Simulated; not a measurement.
Consider the formal loss of a carbene: `BB(C)CC` → `BB(C)C` + `[CH2]` (triplet).

Program: an electronic-structure code. Geometries: PBE0-D4/def2-TZVP. ΔE: electronic, gas phase. CBS: MP2 limit from def2 TZ/QZ plus the TZ coupled-cluster correction, frozen cores. This one scheme is used for every species. Functionals use def2-TZVPP. B3LYP here is the variant with VWN-RPA as its local correlation; programs differ in this. Triplets are unrestricted, without spin–orbit coupling. Each species was taken in one conformer, which may not be the lowest.

```csv
level,ΔE (eV)
PBE0,4.33
B3LYP,4.22
HF/def2-TZVPP,2.89
MP2/def2-TZVPP,4.44
CCSD(T)/def2-TZVPP,4.31
HF/def2-QZVPP,2.89
MP2/def2-QZVPP,4.50
SCS-MP2/def2-QZVPP,4.53
```

Question: What does CCSD(T)/CBS give? (Estimate.)

Answer: The calculation gave: +4.42 eV. The listed levels differ from it by -0.09, -0.20, -1.53, 0.02, -0.11, -1.53, 0.08, 0.11 eV.

Largest T1 diagnostic among the species: 0.011.

From PBE to PBE0 (25 % exact exchange), in def2-TZVPP and without D4, ΔE moves by −0.07 eV. The D4 term adds +0.11 eV with B3LYP and +0.06 eV with PBE0; it sums over pairs of atoms, weighted by their polarisabilities, and B3LYP, whose exchange is more repulsive, gets the larger term. In def2-TZVPP, CCSD(T) changes the Hartree–Fock value by +1.42 eV (the triples alone add +0.11 eV) and MP2 changes it by +1.55 eV.

CCSD(T)/CBS has its own doubt, a few kJ/mol and more with outer-core shells, so smaller differences from it don't rank the levels.

Wall times of runs on species here (3 to 15 atoms): PBE0-D4/def2-TZVPP single point (3 runs), 0.5 to 4.7 s each; PBE0-D4/def2-TZVP relaxation (3 runs), 2.4 to 43 s each; MP2/def2-QZVPP single point (2 runs), 22 to 55 s each; CCSD(T)/def2-TZVPP single point (3 runs), 1 s to 16 min each. They ran on 2 to 4 threads of various AMD EPYC and Arm Neoverse processors. The hosts were shared, so the times are rough. The program was a development build.
